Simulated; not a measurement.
**A family of molecules: the HOMO–LUMO gap**

One atom is swapped for its congeners: C2H2F4 (norflurane) `FCC(F)(F)F`; GeH2(CF3)F; SnH2(CF3)F. The Si member is missing. All are singlets with charge 0.

Shapes, held fixed at every level: PBE0-D4/def2-TZVP. Programs: an electronic-structure code. Values in eV.

| level | C2H2F4 | GeH2(CF3)F | SnH2(CF3)F |
| --- | --- | --- | --- |
| r2SCAN-D4/def2-TZVPP | 9.77 | 7.23 | 6.43 |
| BHLYP-D4/def2-TZVPP | 14.32 | 11.43 | 10.20 |
| PBE0-D4/def2-TZVPP | 11.74 | 9.02 | 8.05 |
| r2SCAN0-D4/def2-TZVPP | 12.44 | 9.46 | 8.49 |
| wB97X-V/def2-TZVPP | 16.29 | 13.53 | 12.30 |
| wB97M-V/def2-TZVPP | 15.78 | 13.18 | 11.87 |

At wB97M-V/def2-TZVPP the HOMO–LUMO gap falls at every step, from 15.78 to 11.87 eV. Every level shows the same order. For atoms past krypton def2 sets carry core potentials with scalar relativity. Relativity is left out for Ge unless named. Orbital gaps aren't excitation energies, and the LUMO depends on the basis.

Time and hardware: 18 timed runs behind this (inputs of 8 atoms) took 1.9 to 21 s of wall time each (median 4.7 s), on 2 to 4 threads of AMD EPYC 7R13 or Arm Neoverse V1 (where recorded). Some hosts were shared, and the program was a development build.
